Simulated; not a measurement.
Consider the difluorocarbene loss: `F/C=C/C(F)(F)F` → `F/C=C/F` + `F[C]F`.

Program: an electronic-structure code. Geometries: PBE0-D4/def2-TZVP. ΔE: electronic, gas phase. CCSD(T)/CBS adds triple-zeta CCSD(T) − MP2 to the extrapolated MP2 energy (def2 sets, frozen cores). This one scheme is used for every species. Double bonds are as drawn, so ΔE can hold a change between cis and trans. Functionals use def2-TZVPP. B3LYP here is the variant with VWN-RPA as its local correlation; programs differ in this.

`F/C=C/C(F)(F)F`:

```xyz
9

F     2.382   -0.891   -0.364
C     1.283   -0.402    0.193
C     0.195   -0.171   -0.516
C    -1.037    0.377    0.105
F    -1.388    1.543   -0.457
F    -0.902    0.593    1.419
F    -2.076   -0.455   -0.057
H     1.387   -0.224    1.256
H     0.155   -0.370   -1.579
```

`F/C=C/F`:

Z-matrix (Å, degrees):
```
C
C 1 1.319
F 1 1.334 2 120.4
H 1 1.083 2 124.9 3 180.0
F 2 1.335 1 120.4 3 -180.0
H 2 1.083 1 124.9 3 0.0
```

`F[C]F`:

Z-matrix (Å, degrees):
```
C
F 1 1.296
F 1 1.296 2 104.7
```

```tsv
level	ΔE (kJ/mol)	difference from CCSD(T)/CBS
B97M-V	327.1	2.0
ωB97M-V	321.8	-3.3
revPBE	292.0	-33.1
B3LYP	305.8	-19.3
r2SCANh	344.9	19.8
r2SCAN0	350.7	25.6
RPA@PBE/def2-TZVPP	298.1	-27.0
HF/def2-SVP	325.1	0.0
SCS-MP2/def2-QZVPP	330.5	5.4
MP2/CBS(def2)	348.8	23.7
CCSD(T)/CBS	325.1	0
```

Problem. What do rigid-rotor, harmonic-oscillator terms from PBE0-D4/def2-TZVP frequencies (298.15 K, 1 bar) make of the CCSD(T)/CBS value? (An estimate is asked.)

Solution. The program gave: ΔZPE = -16.2 kJ/mol, ΔH = +312.9 kJ/mol, ΔS = 171 J/(mol·K), ΔG = +262.1 kJ/mol.

Largest T1 diagnostic among the species: 0.017.

In def2-TZVPP, CCSD(T) changes the Hartree–Fock value by +22.8 kJ/mol (the triples alone add −0.0 kJ/mol) and MP2 changes it by +46.6 kJ/mol. From r2SCAN to r2SCAN0 (25 % exact exchange), in def2-TZVPP and without D4, ΔE moves by +10.0 kJ/mol. Leaving LDA and LC-ωPBE aside and taking each functional with its dispersion term where it has one, the values, not all of them listed here, spread over 55.8 kJ/mol, from BLYP-D4 to r2SCAN0-D4. LDA lies +64.2 kJ/mol from PBE without D4.

CCSD(T)/CBS has its own doubt, a few kJ/mol and more with outer-core shells, so smaller differences from it don't rank the levels.

Wall-clock times of runs on species here (3 to 9 atoms): BLYP-D4/def2-TZVPP single point (3 runs), 0.5 to 2.7 s each on 2 to 4 threads; r2SCAN0-D4/def2-TZVPP single point (3 runs), 0.9 to 6.5 s each on 2 to 4 threads; MP2/def2-QZVPP single point (2 runs), 2.9 to 4.3 s each on 2 to 4 threads, plus one NVIDIA H100 GPU for one of the runs; PBE0-D4/def2-TZVP vibrational analysis (3 runs), 4.8 to 76 s each on 2 to 4 threads, plus one NVIDIA H100 GPU for one of the runs. They ran on AMD EPYC 7R13 or Intel Xeon Platinum 8488C (where recorded). Some hosts and some GPUs were shared with other jobs. The program was a development build.
